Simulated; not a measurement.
The numbers below are computed, except where a source is named.
Species: Rn69+. Configuration: [Ne] 3s2 3p5.

Level of theory: scalar-relativistic Kohn-Sham, PBE, spin-polarised, spherical densities, finite nucleus; open shells are filled with parallel spins first (spin-orbit coupling, left out, can overturn this in heavy ions); Fermi nuclear charge, rms radius 5.6915 fm (a radial shooting solver on a logarithmic mesh with Libxc functionals).

Energy parts (eV):
| part | energy |
|---|---|
| total | -486671.46 |
| kinetic | 576877.83 |
| electron-nucleus | -1103259.27 |
| Hartree | 45373.84 |
| exchange-correlation | -5663.87 |

Orbitals (lengths in bohr, moments of r in powers of bohr; <r^-3> diverges for s and p1/2):
| orbital | occ. | eigenvalue (eV) | <r^-3> |
|---|---|---|---|
| 1s up | 1 | -104397.7 | - |
| 1s down | 1 | -104393.2 | - |
| 2s up | 1 | -23614.94 | - |
| 2s down | 1 | -23612.01 | - |
| 2p up | 3 | -20919.41 | 36530 |
| 2p down | 3 | -20915.12 | 36520 |
| 3s up | 1 | -9341.018 | - |
| 3s down | 1 | -9329.421 | - |
| 3p up | 3 | -8559.639 | 10180 |
| 3p down | 2 | -8548.093 | 10180 |

The highest occupied level is 3p down at -8548.1 eV. Summed over all electrons, <r^2> = 0.2231 bohr^2, which gives a Langevin (diamagnetic) susceptibility term of -0.177 x 10^-6 cm^3/mol. The density falls to 0.001 e/bohr^3 at r = 0.49 bohr. The spin density at the nucleus is -48.9 e/bohr^3 (1s -112.2, 2s 23.0, 3s 40.3). Spin moment in Bohr magnetons: 1. For comparison, the ionisation energy in NIST's Atomic Spectra Database is 8410 eV (theoretical). In exact Kohn-Sham theory the highest level is minus the ionisation energy, but local and semilocal functionals leave it too shallow, through self-interaction and a potential that decays too fast; potentials with the right tail come closer. The electron density at the nucleus is 4.083e+06 e/bohr^3 (large components only).

Time and hardware: the calculation behind this took 0.1 s on one thread (processor not recorded).
